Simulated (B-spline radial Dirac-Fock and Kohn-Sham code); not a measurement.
**EELS cross sections of the Ru M4 (3d3/2) edge**

System: the Ru atom in the configuration [Kr] 4d7 5s1. These are calculated numbers from a radial B-spline solver; the model is the first Born approximation with generalised oscillator strengths from a Dirac-Hartree-Slater potential (longitudinal and transverse terms; continuum final states only, so no white lines or fine structure). The edge is taken at 284.2 eV (tabulated value).

Generalised oscillator strength df/dE of the whole subshell in 10⁻³ per eV, against momentum transfer:

```
q (1/a₀)  1 eV above  50 eV above  80 eV above  200 eV above
  0.0400       0.687         13.4         14.6          10.2
  0.0695       0.688         13.4         14.6          10.2
   0.121       0.690         13.4         14.6          10.2
   0.210       0.696         13.4         14.5          10.2
   0.365       0.714         13.2         14.4          10.2
   0.634       0.766         12.8         14.0          10.1
    1.10       0.897         11.7         13.0          9.89
    1.91        1.13         8.94         10.3          9.12
    3.33        1.11         4.61         5.57          6.56
    5.78       0.472         1.22         1.45          2.15
    10.0      0.0848        0.159        0.190         0.291
    17.5     0.00849       0.0146       0.0165        0.0242
    30.3    0.000208     0.000331     0.000365      0.000513
```

As q goes to zero the values tend to the optical oscillator strength. At 200 eV above the edge the largest value on this grid is at q = 0.0400 per a₀; a free electron at rest would take up the loss of 484 eV at q = 5.97 per a₀, where the Bethe ridge forms once the loss is well above the edge energy.
